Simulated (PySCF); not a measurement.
Ionisation energy of Np⁺ by level of theory

Np⁺ [Rn] 5f4 6d1 7s1 (high-spin determinant) → Np²⁺ [Rn] 5f5 (high-spin determinant), as a difference of total energies. Computed with PySCF 2.14 in ANO-RCC-VTZP (9s8p6d4f2g1h, 120 functions), with the spin-free X2C one-electron Hamiltonian (Gaussian nucleus). Correlated levels: valence: [Xe] 4f14 5d10 frozen; valence and next inner shell: [Kr] 4d10 4f14 frozen. The calculations carry no spin-orbit coupling.

```
                                method  ionisation energy (eV)
                                   UHF                  11.411
                         MP2 (valence)                  10.854
                     SCS-MP2 (valence)                  11.061
    MP2 (valence and next inner shell)                  10.703
SCS-MP2 (valence and next inner shell)                  10.890
```

**Question.** How much does correlation contribute at MP2 (valence and next inner shell)?

**Answer.** 10.703 − (11.411) = -0.708 eV, measured against UHF.

The reference lies between the lowest fine-structure levels, while these numbers refer to the centres of the terms.

Errors of the correlated levels include the incompleteness of this basis and the frozen core.

One determinant can mix LS terms or lose the atom's symmetry, so its energy needn't be that of a pure term.

For comparison: 11.5 ± 0.4 eV (semi-empirical (NIST evaluation); NIST Atomic Spectra Database, ionization energies).
